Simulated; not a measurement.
Saddle point of C2H9FSi, closed shell (CH₅FSi ([CH3][SiH2][F]) + CH₄ → C₂H₈Si (C[SiH2]C) + HF; bonds formed: Si1–C7, F2–H6; bonds broken: Si1–F2, H6–C7), PBE0-D4/def2-TZVP structure:

```csv
atom,x (Å),y (Å),z (Å)
Si1,-0.2666,-0.3017,-0.6124
F2,1.7092,-0.1067,-0.5024
H3,-0.0593,-0.5119,-2.0626
H4,-1.7168,0.0905,-0.5550
C5,-0.1753,-1.7352,0.5712
H6,1.0492,0.8546,-0.1628
C7,0.0655,1.6781,0.1181
H8,0.7321,-2.3208,0.4296
H9,-0.1848,-1.3691,1.6019
H10,-1.0550,-2.3710,0.4437
H11,-0.4853,2.1962,-0.6654
H12,-0.5387,1.5829,1.0191
H13,0.9260,2.3141,0.3771
```

Energies are electronic, without zero-point energy. Barriers and step energies count from the start structure reached by relaxing down the imaginary mode; all methods use the PBE0-D4 structures, on which another method's saddle can fall below an end. Program: an electronic-structure code. Basis: def2-TZVPP, with def2-QZVPP for the basis limit. Cores are frozen in the correlated methods. B3LYP uses VWN-RPA correlation. Extrapolation: Hartree–Fock as exp(−7.88 √X), correlation as X^−2.97.

```csv
method,barrier (eV),step energy (eV)
SPW92,2.267,1.140
PBE-D4,2.673,1.238
BLYP-D4,2.977,1.395
r2SCAN-D4,2.906,1.394
B97M-V,?,1.455
PBE0-D4,2.895,1.283
B3LYP-D4,3.131,1.427
r2SCAN0-D4,3.043,1.395
BHLYP-D4,?,1.506
CAM-B3LYP-D4,3.158,1.465
wB97X-V,3.091,1.407
wB97M-V,3.029,1.391
B2PLYP,3.200,1.463
PBE-QIDH,3.068,1.354
RPA on PBE,3.170,1.429
HF,?,1.705
MP2,3.106,1.392
CCSD,3.323,1.436
CCSD(T),3.177,1.396
```

**Question.** Fill in the withheld barriers. (An estimate is asked for; the value comes from the calculation.)

**Answer.** Computed: HF 4.085; BHLYP-D4 3.396; B97M-V 3.145 eV. Each is the energy of the saddle less that of the start structure, by the same method.

For comparison, the barrier by CCSD(T) at an estimated basis limit (MP2 extrapolated from triple and quadruple zeta, plus CCSD(T) − MP2 in triple zeta) is 3.162 eV.

The T1 diagnostic stays at or below 0.012.

Labels in which every atom is bracketed show which atoms are joined, not bond orders.

For scale, one of the runs: CCSD(T)/def2-TZVPP, 261 basis functions, launched by `dft run in.yaml --threads 4 --pin off --events-out ev --progress --plain --max-ram 9574MiB`. The run took 3 min on 4 CPU threads of an Intel Xeon (shared host), with 6.3 GiB of host memory at its peak.
